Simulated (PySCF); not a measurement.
This PySCF input asks for the NMR shieldings of SMILES [C@@H]1(C#C)CC[CH2][GeH2][C@@H]1Cl, C7H11ClGe; the geometry comes from GFN2-xTB.

```python
import basis_set_exchange as bse
import numpy as np
from pyscf import gto, dft
from pyscf.prop import nmr

atoms = """
C     3.411360    0.837983   -0.876360
C     2.360514    0.541635   -0.387130
C     1.061141    0.225039    0.180772
C     0.494692   -1.043692   -0.473366
C    -0.710016   -1.628220    0.262398
C    -1.976338   -0.788803    0.096272
Ge   -1.657103    1.023983    0.807724
C     0.135158    1.433142    0.060811
Cl   -0.157060    1.839334   -1.655341
H     4.340034    1.085477   -1.296759
H     1.193722    0.036573    1.257400
H     0.222151   -0.817862   -1.506082
H     1.291463   -1.791389   -0.495859
H    -0.470317   -1.722735    1.326662
H    -0.895538   -2.636102   -0.120199
H    -2.230739   -0.715001   -0.962269
H    -2.813722   -1.277366    0.595881
H    -1.586947    1.030984    2.317920
H    -2.641763    2.069202    0.374214
H     0.624161    2.308498    0.490274
"""
names = dict.fromkeys(["C", "Ge", "Cl", "H"], "pcSseg-1")
basis = {el: gto.basis.parse(bse.get_basis(n, elements=[el], fmt="nwchem")) for el, n in names.items()}
mol = gto.M(atom=atoms, basis=basis, charge=0, verbose=0)
mf = dft.RKS(mol, xc="PBE0")
mf.grids.level = 2
mf.grids.alignment = dft.numint.BLKSIZE   # the property module wants whole blocks of grid points
mf.conv_tol = 1e-9
mf.kernel()

calc = nmr.RKS(mf)   # GIAO
C = mf.mo_coeff
Co = C[:, mf.mo_occ > 0]
resp = mf.gen_response(singlet=True, hermi=2)
def vind(x):   # induced exchange potential for any number of trial vectors
    d = np.einsum("pi,xij,qj->xpq", C, 2 * x.reshape(-1, C.shape[1], Co.shape[1]), Co, optimize=True)
    return np.einsum("xpq,pi,qj->xij", resp(d - d.transpose(0, 2, 1)), C, Co, optimize=True).ravel()
mo1, _ = nmr.rhf.solve_mo1(calc, with_cphf=vind)
sigma = calc.kernel(mo1)
for i, s in enumerate(sigma):   # ppm
    print("%2d %-2s %9.2f" % (i, mol.atom_pure_symbol(i), np.trace(s) / 3))
```

Problem. Give the expected output.

Solution. 
```
 0 C     109.41
 1 C      95.68
 2 C     147.96
 3 C     154.53
 4 C     157.05
 5 C     176.67
 6 Ge   1470.85
 7 C     133.93
 8 Cl    861.83
 9 H      30.07
10 H      29.03
11 H      29.45
12 H      29.95
13 H      30.32
14 H      29.52
15 H      30.33
16 H      30.61
17 H      27.51
18 H      27.68
19 H      27.79
```

These numbers come from an equivalent density-fitted implementation of the same equations, which agrees with the script to about 0.01 ppm for H and up to a few tenths of a ppm for heavy atoms, so last digits may differ.

Relativistic effects, spin–orbit coupling among them, are left out; they matter for Ge and for the light atoms bonded to it.

Size and cost of the density-fitted run: 239 basis functions, 120 s wall time on 1 thread of an Arm Neoverse N1, shared host; peak memory 1 GiB.
